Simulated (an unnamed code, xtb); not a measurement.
# Isomers of C3H2BrNSe in order of energy

4 gas-phase structures of C3H2BrNSe, from a drawn sample of its isomers (lower ones may exist). Each was relaxed with GFN2-xTB:

A. `Brc1cnc[se]1`, a singlet
B. `Brc1cc[se]n1`, a singlet
C. `Brc1ncc[se]1`, a singlet
D. `Brc1cn[se]c1`, a singlet

**Question.** Make a reasoned guess at their ranking by r2SCAN-D4/def2-SVP//GFN2-xTB single-point energy.

**Answer.** Calculated order at r2SCAN-D4/def2-SVP//GFN2-xTB: C (0.0), A (2.4), B (3.4), D (5.6) kcal/mol. Less than 1 kcal/mol parts A and B, so the order within that pair means little.

Energies above the lowest of each column, in kcal/mol; the last columns are at r2SCAN-D4/def2-SVP geometries:

```
structure  GFN2-xTB  HF/STO-3G  r2SCAN-D4/def2-SVP//GFN2-xTB  r2SCAN-D4/def2-SVP  CCSD(T)/def2-SVP + ΔMP2/def2-TZVPP
        C       3.3        0.0                           0.0                 0.0                                 0.0
        A       4.5        2.8                           2.4                 2.3                                 1.8
        B       0.0        2.5                           3.4                 2.9                                 0.1
        D       1.4        4.4                           5.6                 5.1                                 1.8
```

CCSD(T)/def2-SVP + ΔMP2/def2-TZVPP has B and C within 1 kcal/mol of each other at the bottom, and every level picks one of them. CCSD(T)/def2-SVP + ΔMP2/def2-TZVPP orders those it was run on as C (0.0), B (0.1), D (1.8), A (1.8) kcal/mol. Less than 1 kcal/mol parts C and B; D and A, so the order within those pairs means little. ΔMP2 is the change of the MP2 energy from the smaller to the larger basis.

Over these structures GFN2-xTB departs from r2SCAN-D4/def2-SVP//GFN2-xTB by 3.2 kcal/mol on average once a common shift is removed. The r2SCAN-D4/def2-SVP//GFN2-xTB energy: about 3.6 s on a shared host (unnamed code, xtb 6.7.1).

Hardware used for the timed runs behind this: 2 threads of Intel Xeon at 2.7 GHz. The machines were shared with other jobs. The unnamed code was a development build.
